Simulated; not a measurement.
Polarisability of the einsteinium ion Es+, [Rn] 5f11 7s1, at imaginary frequency. All-electron calculation, non-relativistic Kohn-Sham, LDA (Slater exchange, Perdew-Wang correlation), spin-polarised, spherical densities, point nucleus; open shells are filled with parallel spins first (spin-orbit coupling, left out, can overturn this in heavy ions); relativity is left out, which matters for an element this heavy. Program: a radial shooting solver on a logarithmic mesh with Libxc functionals. Response by self-consistent Sternheimer equations with the Hartree and adiabatic LDA kernel.

w (hartree),alpha1(iw) (bohr^3)
0.00266,103.8
0.0143,102.1
0.0360,93.43
0.0697,73.88
0.118,49.77
0.186,31.04
0.280,19.76
0.413,13.38
0.605,9.466
0.892,6.650
1.35,4.395
2.12,2.617
3.59,1.334
6.94,0.5162
17.5,0.1171

Static values: alpha1 = 103.9 bohr^3 (15.39 angstrom^3; uncoupled 141.8). C6 = 1007, triple-dipole C9 = 71440 atomic units. One-pole (London) frequency 4 C6 / (3 alpha1^2) = 0.124 hartree, against 0.307 for minus the highest occupied eigenvalue. The dipole shielding factor is 0.989, as the force sum rule N/Z = 0.990 demands.

The calculation behind this took 2.6 s on one thread (processor not recorded).
